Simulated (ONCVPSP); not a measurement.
**Which change was made? (No, ONCV)**

No (Z = 102), optimised norm-conserving Vanderbilt (ONCV), made with ONCVPSP 4.0.1 (PBE, scalar-relativistic). Core [Xe] 4f14 5d10, reference 5f14 6s2 6p6 7s1 (charge +1). Waves: 6s+7s: rc 2.25 bohr, ncon 3, nbas 6, qcut 5.8 1/bohr, 2 projectors; 6p: rc 1.65 bohr, ncon 4, nbas 7, qcut 4.3 1/bohr, 1 projector; d scattering state at 0.02 Ha: rc 2.15 bohr, ncon 5, nbas 8, qcut 4.9 1/bohr, 1 projector; 5f: rc 1.25 bohr, ncon 4, nbas 9, qcut 15.7 1/bohr, 1 projector. Local part: polynomial inside 0.90 bohr (lpopt 5, dvloc0 -1 Ha). Core correction: polynomial model core, fcfact 0.75.

In the d channel the program set the typed energies aside and used 0.050 Ha.

Cutoffs, loose and tight: the cutoffs (Ha) at which the residual kinetic energy of the hardest occupied pseudo-wave falls to 1 and 0.1 mHa per electron. They do not see the model core or the augmentation charge, which bear on the density cutoff. Test errors are all-electron minus pseudo excitation energies from the reference, over the configurations 5f14 6s2 6p6 7s2; 5f14 6s2 6p6 7s0; 5f13 6s2 6p6 7s0; 5f13 6s2 6p6 6d1 7s2; variants that change the core or the reference have their own tests.

The base gives: outcome: generated, projector energies reset by the program; cutoff, loose: 84 Ha; cutoff, tight: 96 Ha; bound ghosts: s, p, d; GHOST(+) flags above zero: f; largest test error (meV): +66.

Question: After one change the result is: outcome: generated, projector energies reset by the program; cutoff, loose: 90 Ha; cutoff, tight: 102 Ha; bound ghosts: s, p, d; GHOST(+) flags above zero: s; largest test error (meV): +52. Which change was it?
A. all radii but the core radius scaled by about 1.25 (s 2.80, p 2.06, d 2.68, f 1.56 bohr); local potential polynomial inside 1.12 bohr (lpopt 5, dvloc0 -1 Ha)
B. all radii but the core radius scaled by about 1.13 (s 2.54, p 1.86, d 2.42, f 1.42 bohr); local potential polynomial inside 1.02 bohr (lpopt 5, dvloc0 -1 Ha)
C. all radii but the core radius scaled by about 0.90 (s 2.04, p 1.50, d 1.94, f 1.12 bohr); local potential polynomial inside 0.82 bohr (lpopt 5, dvloc0 -1 Ha)

Answer: C. The others give: all radii but the core radius scaled by about 1.25 (s 2.80, p 2.06, d 2.68, f 1.56 bohr); local potential polynomial inside 1.12 bohr (lpopt 5, dvloc0 -1 Ha) → outcome: generated, projector energies reset by the program; cutoff, loose: 63 Ha; cutoff, tight: 71 Ha; bound ghosts: s, p; GHOST(+) flags above zero: none; largest test error (meV): -32 | all radii but the core radius scaled by about 1.13 (s 2.54, p 1.86, d 2.42, f 1.42 bohr); local potential polynomial inside 1.02 bohr (lpopt 5, dvloc0 -1 Ha) → outcome: generated, projector energies reset by the program; cutoff, loose: 76 Ha; cutoff, tight: 87 Ha; bound ghosts: s, p, d; GHOST(+) flags above zero: none; largest test error (meV): +32.

Run times: 4 timed runs behind this took 5.5 to 5.6 s of wall time each, on one thread (processor not recorded).
